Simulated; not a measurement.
Reactions of BrClH4OSi2 (`O[Si]([SiH3])(Cl)Br`).

Computed with an electronic-structure code on PBE0-D4/def2-TZVP structures; ΔE is electronic, products minus reactants. CCSD(T)/CBS adds triple-zeta CCSD(T) − MP2 to the extrapolated MP2 energy (def2 sets, frozen cores). This one scheme is used for every species, atoms too. DFT in def2-TZVPP. B3LYP here is the variant with VWN-RPA as its local correlation; programs differ in this. No spin–orbit coupling; open shells (•) take unrestricted orbitals. Spin–orbit coupling would lower the free atoms: a little for Cl, O, Si; clearly for Br. For Br outer-core shells are correlated without core-valence functions, so the limit isn't a true one: a few kJ/mol of doubt a bond, and 10 to 20 or more in all where bonds break to atoms. Scalar relativity is left out up to krypton. One conformer a species, not always the lowest.

```tsv
reaction	r2SCAN-D4 (kJ/mol)	B3LYP-D4 (kJ/mol)	ωB97X-V (kJ/mol)	CCSD(T)/CBS(def2) (kJ/mol)
`O[Si]([SiH3])(Cl)Br` + H–F → `O[Si](F)(Cl)Br` + SiH₄	-143	-139	-143	-139
`O[Si]([SiH3])(Cl)Br` + CH₃OH → `CO[Si](O)([SiH3])Br` + HCl	-9	-12	-10	-11
`O[Si]([SiH3])(Cl)Br` → Br• + Cl• + 4 H• + O• + 2 Si•	2925	2882	2930	2930
`O[Si]([SiH3])(Cl)Br` → `O[Si](Cl)Br`• + `[SiH3]`•	309	320	345	343
`O[Si]([SiH3])(Cl)Br` + `BN(C)[SiH3]` → `CN([SiH3])B[SiH3]` + `O[SiH](Cl)Br`	22	25	23	21
`O[Si]([SiH3])(Cl)Br` + CH₃OH → `CO[Si](O)([SiH3])Cl` + HBr	-13	-16	-15	-12
`O[Si]([SiH3])(Cl)Br` + HBr → `O[Si](Cl)(Br)Br` + SiH₄	-83	-81	-83	-86
```

Largest T1 diagnostic: 0.015, for `[SiH3]`•.

Wall-clock times of runs on species here (2 to 15 atoms): PBE0-D4/def2-TZVPP single point (15 runs), 0.15 to 13 s each on 2 to 4 threads, plus one NVIDIA H100 GPU for 2 of the runs; PBE0-D4/def2-TZVP vibrational analysis (12 runs), 1.2 s to 4.7 min each on 2 to 4 threads. They ran on various AMD EPYC and Arm Neoverse processors (where recorded). Some hosts and some GPUs were shared, and the program was a development build.
